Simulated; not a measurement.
Reactions of `C=CBBr`.

Calculated with an electronic-structure code (gas phase, PBE0-D4/def2-TZVP geometries, no zero-point term in ΔE). CCSD(T)/CBS is the MP2 limit (def2-TZVPP, def2-QZVPP) plus CCSD(T) − MP2 in def2-TZVPP, frozen cores. This one scheme is used for every species, atoms too. Open shells (•) are unrestricted, without spin–orbit coupling. Spin–orbit coupling would lower the free atoms: a little for B, C; clearly for Br. Elements past krypton have def2 core potentials. Bonds to Br, I, Se, Sn, Te are less sure, by a few kJ/mol each and by 10 to 20 or more in all where they break to atoms, as the def2 sets lack core-valence functions. Scalar relativity is left out up to krypton. One conformer a species, not always the lowest.

(1) Order these by ΔE at CCSD(T)/CBS, lowest first. (Estimate.)
A. `C=CBBr` → `BrC1BC1`
B. `C=CBBr` + `[SiH3][TeH]` → `C=C[Te][SiH3]` + `BBr`
C. `C=CBBr` + `[NH2][SnH2][CH2][SiH3]` → `C=CBC[SiH3]` + `[NH2][SnH2][Br]`
D. `C=CBBr` → `BC(=C)Br`
E. `C=CBBr` + HI → `C=CBI` + HBr
F. `C=CBBr` → B• + Br• + 2 C• + 4 H•
G. `C=CBBr` + H₂Se → `C=CB[SeH]` + HBr
H. `C=CBBr` + H₂ → `BC=C` + HBr

Largest T1 diagnostic: 0.014, for B•.

## Answers

(1) C (-38.7 kJ/mol), G (+3.0 kJ/mol), E (+12.4 kJ/mol), B (+62.8 kJ/mol), H (+77.9 kJ/mol), D (+143.1 kJ/mol), A (+203.4 kJ/mol), F (+3098.8 kJ/mol).

Wall-clock times of runs on species here (2 to 14 atoms): PBE0-D4/def2-TZVPP single point (16 runs), 0.05 to 4.2 s each; PBE0-D4/def2-TZVP vibrational analysis (14 runs), 0.15 s to 2.5 min each. They ran on 2 to 4 threads of various AMD EPYC, Arm Neoverse and Intel Xeon processors (where recorded). Some hosts were shared, and the program was a development build.
